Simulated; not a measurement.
Intended: C$_{3}$H$_{9}$O$_{4}$Si, charge -1, singlet, at a GFN2-xTB geometry (a state made from the parent by changing its charge) (a gas-phase anion, which may not be bound at this level), the program with B3LYP/STO-3G.

The program was given this input:
Input:
```yaml
crystal:
  periodic: [false, false, false]
  atoms:
    - {symbol: C, position_ang: [-0.28071699, 2.27170060, 0.27449872]}
    - {symbol: O, position_ang: [-0.09760462, 1.29720754, -0.68989778]}
    - {symbol: Si, position_ang: [0.05791588, -0.33604541, -0.25867133]}
    - {symbol: O, position_ang: [0.25046970, -1.21306027, -1.50309401]}
    - {symbol: O, position_ang: [-1.24524834, -0.63426799, 0.75526877]}
    - {symbol: C, position_ang: [-2.44777024, -0.79704826, 0.10866932]}
    - {symbol: O, position_ang: [1.23254140, -0.35197576, 0.93919993]}
    - {symbol: C, position_ang: [2.52287744, -0.23933130, 0.47770883]}
    - {symbol: H, position_ang: [-0.36587870, 3.24610308, -0.22545273]}
    - {symbol: H, position_ang: [-1.19256683, 2.09516575, 0.86064947]}
    - {symbol: H, position_ang: [0.56230897, 2.30876910, 0.97763746]}
    - {symbol: H, position_ang: [-2.76528905, 0.13096642, -0.38754502]}
    - {symbol: H, position_ang: [-2.37671790, -1.56670478, -0.66713248]}
    - {symbol: H, position_ang: [-3.21346606, -1.08705624, 0.83898582]}
    - {symbol: H, position_ang: [3.21836406, -0.36828278, 1.31641569]}
    - {symbol: H, position_ang: [2.70036910, 0.74363719, 0.01873827]}
    - {symbol: H, position_ang: [2.73444798, -0.99311638, -0.28797457]}
basis:
  gaussian:
    orbital: STO-3G
hamiltonian:
  xc: b3lyp
total_charge: -1
```

What the program printed (banner, timings and long lists left out):

```
Error: YAML parse error: error: line 23 column 5: unknown field `orbital`, expected one of orbitals, fitting, final_grid, nuclear_model, ghost_atoms, point_charges, symmetry_tolerance_ang, pivot_positions_ang, initial_orbitals, maximum_overlap, occupation
  --> <input>:23:5
   |
21 | basis:
22 |   gaussian:
23 |     orbital: STO-3G
   |     ^ unknown field `orbital`, expected one of orbitals, fitting, final_grid, nuclear_model, ghost_atoms, point_charges, symmetry_tolerance_ang, pivot_positions_ang, initial_orbitals, maximum_overlap, occupation
24 | hamiltonian:
25 |   xc: b3lyp
   |
```

### Question
Find the mistake and give the fix.

### Answer
A key is misspelt. The program stops before any SCF cycle: `Error: YAML parse error: error: line 23 column 5: unknown field 'orbital', expected one of orbitals, fitting, final_grid, nuclear_model, ghost_atoms, point_charges, symmetry_tolerance_ang, pivot_positions_ang, initial_orbitals, maximum_overlap, occupation`. Mend: orbitals.
Input:
```diff
   gaussian:
-    orbital: STO-3G
+    orbitals: STO-3G
 hamiltonian:
```
The mended run converges to -701.04677 Eh.
